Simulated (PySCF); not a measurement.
Computed vibrations of [Pb(CO3)]2+

[Pb(CO3)]2+ (singlet). PySCF 2.14.0, RKS PBE0, Pb def2-SVP with ECP60, O def2-SVP, C def2-SVP; non-relativistic Hamiltonian with scalar-relativistic core potentials where named; density fitting; no spin-orbit coupling. Central differences of gradients.

```xyz
5

Pb    0.0000    0.0000   -0.6976
O     1.0707    0.0000    1.7866
O    -1.0707    0.0000    1.7866
C     0.0000    0.0000    2.4302
O     0.0000    0.0000    3.6749
```

Run from Python with OMP_NUM_THREADS=2. Where DIIS fails, smearing, a level shift and second-order steps follow.
It took 19 s on 2 threads of Intel(R) Xeon(R) 6975P-C (Granite Rapids) (shared host).

(1) What are the harmonic wavenumbers and infrared intensities?

(2) Is this a minimum?

Results:

(1) Modes are labelled in C2v; negative numbers are unstable modes, those under 60 cm⁻¹ near the noise; a finer grid moves soft modes by up to 10 cm⁻¹.
```
cm⁻¹  km/mol  symmetry
-228       –        b2
  20     2.0        b1
 150    24.9        a1
 182     1.1        b2
 434     0.7        a1
 746    34.9        b1
1170    35.8        a1
1567     1.7        a1
1603    30.5        b2
```

(2) No: 1 unstable; the lowest moves the atoms so:
```
Pb  -0.04  0.00  0.00
O    0.26  0.00  0.65
O    0.26  0.00 -0.65
C   -0.16  0.00  0.00
O    0.11  0.00  0.00
```
